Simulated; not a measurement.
An input meant for Cs8F8⁺ (charge 1, doublet).

```yaml
crystal:
  periodic: [false, false, false]
  atoms:
    - {symbol: Cs, position_ang: [-1.478451, -1.476017, -4.293418]}
    - {symbol: F, position_ang: [-1.319225, -1.319163, -1.491315]}
    - {symbol: Cs, position_ang: [-1.530606, -1.531912, 1.400157]}
    - {symbol: F, position_ang: [-1.242845, -1.245707, 4.187658]}
    - {symbol: F, position_ang: [-1.248431, 1.245495, -4.185966]}
    - {symbol: Cs, position_ang: [-1.533545, 1.531423, -1.398371]}
    - {symbol: F, position_ang: [-1.318400, 1.318734, 1.492992]}
    - {symbol: Cs, position_ang: [-1.472902, 1.475877, 4.295468]}
    - {symbol: F, position_ang: [1.243064, -1.244430, -4.188180]}
    - {symbol: Cs, position_ang: [1.531537, -1.530950, -1.400932]}
    - {symbol: F, position_ang: [1.320203, -1.319046, 1.490673]}
    - {symbol: Cs, position_ang: [1.478762, -1.477206, 4.292780]}
    - {symbol: Cs, position_ang: [1.472931, 1.477148, -4.294758]}
    - {symbol: F, position_ang: [1.317151, 1.319652, -1.492477]}
    - {symbol: Cs, position_ang: [1.532210, 1.531639, 1.398861]}
    - {symbol: F, position_ang: [1.248546, 1.244462, 4.186816]}
basis:
  gaussian: {orbitals: def2-SVPD, fitting: {mean_field: cc-pVTZ-jkfit}}
total_charge: 1
magnetization: {spin_polarized: true, initial_magnetization: 1}
hamiltonian: {xc: {name: PBE0}}
scf: {lower_state_search: off}
```

```sh
$ dft run in.yaml --threads 4 --pin off --events-out ev --progress --plain --max-ram 6963MiB
```

Output, abridged:

```
Functional definition: PBE0
Error: [file] the basis set cc-pVTZ-JKFIT has no functions for Cs
```

In the def2 sets Cs takes a core potential; there is no spin–orbit coupling.

Timing: the run behind this (16 atoms in its input) lasted 0.15 s of wall time on 4 threads of Intel Xeon at 2.5 GHz. The host was shared with other jobs. The program was a development build.
